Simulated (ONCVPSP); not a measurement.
## Logarithmic derivatives: Ta, ONCV

Ta (Z = 73), optimised norm-conserving Vanderbilt (ONCV), made with ONCVPSP 4.0.1 (LDA (Perdew-Wang 92), scalar-relativistic). Core [Kr] 4d10 4f14, reference 5s2 5p6 5d3 6s2. Waves: 5s+6s: rc 1.65 bohr, ncon 3, nbas 6, qcut 8 1/bohr, 3 projectors, debl 1.9 Ha; 5p: rc 1.30 bohr, ncon 3, nbas 7, qcut 5.3 1/bohr, 1 projector; 5d: rc 2.20 bohr, ncon 3, nbas 7, qcut 8.3 1/bohr, 3 projectors, debl 3.7 Ha. Local part: polynomial inside 1.30 bohr (lpopt 5, dvloc0 0 Ha). Core correction: none.

The phase is arctan(r·R′/R) of the radial function R(r), unwrapped; energies in Ha, scanned from -4 to 5 Ha. A pole is an energy at which the radial function vanishes at the test radius. The pseudo phase is shifted by a multiple of π to meet the all-electron one at the reference energy, and phase errors are pseudo minus all-electron; the curves can meet again beyond the range given. Levels narrower than the energy grid can be missing from the lists of poles.

```tsv
channel	radius (bohr)	reference energy (Ha)	poles, all-electron	poles, pseudo	unbroken range about the reference energy with phases within 0.05 rad	phase error 1 Ha above the reference energy (rad)
s	1.67	-0.21	-2.09	-2.09	the whole range	+0.000
p	1.32	-1.45	2.16	1.58	below 2.0	-0.005
d	2.23	-0.14	0.57	0.57	the whole range	-0.000
```

Phases in the d channel:

```tsv
E (Ha)	all-electron	pseudo
-3.98	1.375	1.375
-3.50	1.358	1.358
-3.02	1.336	1.336
-2.54	1.305	1.305
-2.06	1.260	1.260
-1.58	1.182	1.182
-1.10	1.012	1.012
-0.62	0.388	0.388
-0.14	-1.059	-1.059
0.34	-1.480	-1.480
0.82	-1.649	-1.649
1.30	-1.795	-1.795
1.78	-2.039	-2.039
2.26	-2.851	-2.852
2.74	-4.063	-4.063
3.22	-4.407	-4.407
3.70	-4.537	-4.537
4.18	-4.608	-4.608
4.66	-4.655	-4.655
```

Run time: the ONCVPSP run behind this took 7.4 s of wall time on one thread (processor not recorded).
